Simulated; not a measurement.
## Abstraction of Cl: CH2BrCl + C2H2F → CH2Br + C2H2ClF

Species: CH2BrCl (bromochloromethane) `ClCBr`, singlet; C2H2F `C=[C]F`, doublet; CH2Br `[CH2]Br`, doublet; C2H2ClF (fluorochloroethylene) `C=C(F)Cl`, singlet. A radical takes Cl: the energy is the difference in strength between two C–Cl bonds in different surroundings.

Shapes, held fixed at every level: PBE0-D4/def2-TZVP. Programs: an electronic-structure code. The zero-point and thermal change to 298 K, harmonic and unscaled (PBE0-D4/def2-TZVP), is -4.8 kJ/mol.

```csv
level,kind,ΔH(298 K) (kJ/mol),core time (sum over the molecules)
HF/def2-SVP,Hartree–Fock,-55.5,–
PBE-D4/def2-TZVPP,GGA,-67.4,15 s
r2SCAN-D4/def2-TZVPP,meta-GGA,-71.3,29 s
B3LYP-D4/def2-TZVPP,global hybrid,-67.5,24 s
r2SCAN0-D4/def2-TZVPP,global hybrid,-71.0,32 s
wB97M-V/def2-TZVPP,range-separated hybrid,-70.7,60 s
wB97X-V/def2-TZVPP,range-separated hybrid,-68.8,49 s
B2PLYP/def2-TZVPP,double hybrid,-68.5,30 s
```

B2PLYP/def2-TZVPP gives ΔH(298 K) = -68.5 kJ/mol; the levels span -71.3 to -55.5. The median of the levels is -68.7. No measured value is set beside it here. Spin contamination: C2H2F (⟨S²⟩ up to 0.93). Open shells run unrestricted. Relativity is left out for Br. Outer-core shells of Br are correlated, in sets that cover them unevenly. Core time is wall time times threads, on shared x86 and Arm servers, and rough.

Timing: 36 timed runs behind this (inputs of 4 to 6 atoms) took 0.6 to 73 s of wall time each (median 3.2 s), on 2 to 4 threads of Arm Neoverse V2 (where recorded). Some hosts were shared with other jobs. The program was a development build.
